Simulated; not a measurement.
`[SiH3]/C=C\S` + NH₃ → `N/C=C\S` + SiH₄  (substitution at a C–Si bond)

Isolated molecules relaxed with PBE0-D4/def2-TZVP; ΔE leaves out vibrations. CCSD(T)/CBS is the MP2 limit (def2-TZVPP, def2-QZVPP) plus CCSD(T) − MP2 in def2-TZVPP, frozen cores. This one scheme is used for every species. Double bonds are as drawn, so ΔE can hold a change between cis and trans. DFT in def2-TZVPP. B3LYP here is the variant with VWN-RPA as its local correlation; programs differ in this. One conformer a species, not always the lowest.

`[SiH3]/C=C\S`:

Z-matrix (Å, degrees):
```
Si
C 1 1.855
H 1 1.485 2 109.3
H 1 1.490 2 111.5 3 120.5
H 1 1.491 2 111.1 3 -120.3
C 2 1.336 1 126.4 3 169.6
H 2 1.087 1 117.8 3 -10.7
S 6 1.740 2 129.2 1 -0.3
H 6 1.088 2 120.8 1 179.6
H 8 1.345 6 98.0 2 -2.8
```

NH₃:

Cartesian coordinates in Å:
```
N 0.208 -0.168 -0.088
H -0.514 -0.686 0.397
H 0.543 0.543 0.550
H -0.238 0.311 -0.860
```

`N/C=C\S`:

Cartesian coordinates in Å:
```
N -1.148 -0.767 0.123
C -0.623 0.480 -0.034
C 0.676 0.779 -0.185
S 1.894 -0.473 -0.377
H -2.111 -0.902 -0.125
H -0.527 -1.530 -0.105
H -1.344 1.291 0.022
H 0.991 1.812 -0.242
H 2.191 -0.689 0.921
```

SiH₄:

```xyz
5

Si    0.000    0.000    0.000
H     0.214   -0.370   -1.422
H     0.600    1.333    0.260
H     0.642   -1.012    0.877
H    -1.456    0.049    0.285
```

Task: Is it downhill or uphill in electronic energy at CCSD(T)/CBS, and by how much? (Best estimate.)

Result: the program gave: Uphill: ΔE = +39.0 kJ/mol.

Task: What do these levels give: r2SCAN-D4, PBE0-D4, B3LYP-D4, BHLYP-D4, CAM-B3LYP-D4, ωB97M-V, B2PLYP, HF/def2-SVP, CCSD/def2-SVP, CCSD(T)/def2-SVP, HF/def2-TZVPP, HF/CBS(def2)? (An estimate is asked.)

Result: Computed: r2SCAN-D4 30.5, PBE0-D4 27.5, B3LYP-D4 28.9, BHLYP-D4 28.3, CAM-B3LYP-D4 24.0, ωB97M-V 30.2, B2PLYP 29.4, HF/def2-SVP 4.6, CCSD/def2-SVP 14.5, CCSD(T)/def2-SVP 15.5, HF/def2-TZVPP 19.9, HF/CBS(def2) 20.3 kJ/mol.

Task: What do rigid-rotor, harmonic-oscillator terms from PBE0-D4/def2-TZVP frequencies (298.15 K, 1 bar) make of the CCSD(T)/CBS value? (Estimate.)

Result: the program gave: ΔZPE = -1.9 kJ/mol, ΔH = +34.6 kJ/mol, ΔS = -24 J/(mol·K), ΔG = +41.7 kJ/mol. Modes under 50 cm⁻¹ make the entropy rough.

Largest T1 diagnostic among the species: 0.013.

The D4 term adds +5.0 kJ/mol with B3LYP and +2.8 kJ/mol with PBE0; it sums over pairs of atoms, weighted by their polarisabilities, and B3LYP, whose exchange is more repulsive, gets the larger term. In def2-TZVPP, CCSD(T) changes the Hartree–Fock value by +16.6 kJ/mol (the triples alone add +1.9 kJ/mol) and MP2 changes it by +18.2 kJ/mol.

Wall times of runs on species here (4 to 10 atoms): CCSD(T)/def2-SVP single point (4 runs), 0.15 to 3.9 s each; CAM-B3LYP-D4/def2-TZVPP single point (4 runs), 0.56 to 5.5 s each; r2SCAN-D4/def2-TZVPP single point (4 runs), 1.2 to 8 s each; wB97M-V/def2-TZVPP single point (4 runs), 1.9 to 18 s each; MP2/def2-QZVPP single point (2 runs), 22 to 32 s each; PBE0-D4/def2-TZVP vibrational analysis (4 runs), 7.5 s to 3.1 min each. They ran on 2 threads of AMD EPYC 7R13 or Arm Neoverse V1 (where recorded). Some hosts were shared, and the program was a development build.
